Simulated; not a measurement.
Species: the rubidium ion Rb3+. Configuration: [Ar] 3d10 4s2 4p4 (the NIST ground configuration). Method: Dirac Kohn-Sham, BLYP, spin-unpolarised, spherical densities, finite nucleus; open shells fill j = l - 1/2 first; Fermi nuclear charge, rms radius 4.2036 fm; computed with a radial shooting solver on a logarithmic mesh with Libxc functionals.

Normalised radial functions P(r) = r R(r) (large component), r in bohr:

r           3p1/2    4d5/2
0.003538   0.0109   0.0000
0.004644   0.0169   0.0000
0.006096   0.0264   0.0001
0.008001   0.0415   0.0001
0.01059    0.0658   0.0003
0.0139     0.1024   0.0006
0.01824    0.1573   0.0012
0.02394    0.2368   0.0026
0.03168    0.3495   0.0054
0.04158    0.4886   0.0109
0.05458    0.6434   0.0212
0.07164    0.7777   0.0397
0.09403    0.8264   0.0705
0.1244     0.6957   0.1189
0.1633     0.3218   0.1819
0.2143    -0.2791   0.2510
0.2814    -0.9493   0.3037
0.3723    -1.4331   0.3055
0.4886    -1.4878   0.2245
0.6414    -1.1532   0.0524
0.8419    -0.6650  -0.1893
1.105     -0.2748  -0.4479
1.462     -0.0728  -0.6517
1.919     -0.0120  -0.7130
2.519     -0.0010  -0.6168
3.306     0.0000  -0.4125
4.375     0.0000  -0.1895
5.742     0.0000  -0.0570
7.537     0.0000  -0.0098

3p1/2: eigenvalue -266.14 eV, 1 radial node at r = 0.191 bohr, <r> = 0.511 bohr, 90 % of the charge inside 0.779 bohr. 4d5/2 (empty): eigenvalue -23.344 eV, 1 radial node at r = 0.684 bohr, <r> = 2.23 bohr, 90 % of the charge inside 3.41 bohr.

Time and hardware: the run behind this took 0.17 s (wall time) on one thread (processor not recorded).
